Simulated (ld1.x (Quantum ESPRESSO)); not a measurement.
## PBE PAW dataset for tellurium, scalar-relativistic all-electron reference.

Input for ld1.x (Quantum ESPRESSO) 7.5:

```
&input
   title='Te', zed=52., rel=1, dft='PBE', iswitch=3,
   config='[Kr] 4d10 5s2 5p2',
   nld=2, rlderiv=2.40, eminld=-4.0, emaxld=5.0, deld=0.02
 /
 &inputp
   pseudotype=3, lpaw=.true., tm=.true., lloc=-1, rcloc=1.50,
   nlcc=.true., new_core_ps=.true., rcore=1.55,
   which_augfun='PSQ', rmatch_augfun_nc=.true.,
   file_pseudopw='Te.UPF', file_wfcaegen='ae.wfc', file_wfcncgen='nc.wfc', file_beta='beta', file_chi='chi', file_wfcusgen='us.wfc'
 /
4
5S  1  0   2.00   0.00  1.45  1.85  0.0
5S  1  0   0.00  -1.80  1.45  1.85  0.0
5P  2  1   2.00   0.00  1.75  2.20  0.0
5P  2  1   0.00   1.05  1.75  2.20  0.0
 &test
   configts(1)='5s2 5p2'
 /
```

Command:

```bash
ld1.x < Te.in > Te.out
```

Resulting log (shortened: banner, matrices, multipoles, cross overlaps and the repeated all-electron block are left out):

```
[... start of the log left out ...]
     s(4P/4P) =  1.000000  <r> =   0.8207  <r2> =    0.7679  r(max) =   0.7399
     s(3D/3D) =  1.000000  <r> =   0.2968  <r2> =    0.1043  r(max) =   0.2372
     s(4D/4D) =  1.000000  <r> =   0.9680  <r2> =    1.0994  r(max) =   0.8076
     s(5S/5S) =  1.000000  <r> =   1.9754  <r2> =    4.3872  r(max) =   1.7529
     s(5P/5P) =  1.000000  <r> =   2.3422  <r2> =    6.1999  r(max) =   2.0365

     ------------------------ End of All-electron run ------------------------

     --------------------- Generating PAW atomic setup --------------------

      Generating local potential from pseudized AE potential:
      Matching radius rcloc =   1.5000

      Local pseudo, rcloc= 1.490 Estimated cut-off energy=    10.78 Ry

      Computing core charge for nlcc:

       r > 1.57 : true rho core
      Core charge pseudized with two Bessel functions
      Integrated core pseudo-charge :  14.16
      Wfc-us  5S rcutus= 1.866  Estimated cut-off energy=    13.14 Ry
      Wfc-us  5S rcutus= 1.866  Estimated cut-off energy=    14.07 Ry
      Wfc-us  5P rcutus= 2.223  Estimated cut-off energy=    15.49 Ry
      Wfc-us  5P rcutus= 2.223  Estimated cut-off energy=    23.23 Ry

     Required augmentation: PSQ   radius:    2.200000

     Q pseudized with Bessel functions
     Expected ecutrho=      95.7269 due to l1=  0   l2=  1

 %%%%%%%%%%%%%%%%%%%%%%%%%%%%%%%%%%%%%%%%%%%%%%%%%%%%%%%%%%%%%%%%%%%%%%%%%%%%%%
     Error in routine new_paw_hamiltonian (1):
     negative rho
 %%%%%%%%%%%%%%%%%%%%%%%%%%%%%%%%%%%%%%%%%%%%%%%%%%%%%%%%%%%%%%%%%%%%%%%%%%%%%%

     stopping ...
```

The run stopped because the spherical valence density built from the smooth waves and the augmentation charge turned negative at some radius.

The run took about 0.18 s on one core of a shared server CPU.
